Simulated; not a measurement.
Task: Charge is removed step by step from the 6p down level of the berkelium ion Bk3+, starting from [Hg] 5f8 6p(up 3, down 3). All-electron calculation, scalar-relativistic Kohn-Sham, PBE, spin-polarised, spherical densities, finite nucleus; open shells are filled with parallel spins first (spin-orbit coupling, left out, can overturn this in heavy ions); Fermi nuclear charge, rms radius 5.82 fm (estimated from 0.836 A^(1/3) + 0.57 fm). Program: a radial shooting solver on a logarithmic mesh with Libxc functionals. At the starting occupation the eigenvalue is -49.136 eV. Estimate the energy to remove one whole electron from this level, the eigenvalue at the end, and how far E(n) bends from a straight line.

Result: Delta-SCF 55.163 eV; final eigenvalue -61.374 eV; the deviation from the straight line is -1.529 eV at 0.5 electron removed, the largest on the grid computed. Slater's transition state (half an electron removed) gives 55.206 eV. Integrating minus the eigenvalue over the occupation (Janak's theorem) gives 55.222 eV. In this scalar-relativistic scheme the density is built from large components alone, so the theorem holds only approximately. The mean slope of the eigenvalue, de/dn, is 12.2 eV per electron.

Run times: 9 timed runs behind this took 0.43 to 0.44 s of wall time each (median 0.43 s), on one thread (processor not recorded).
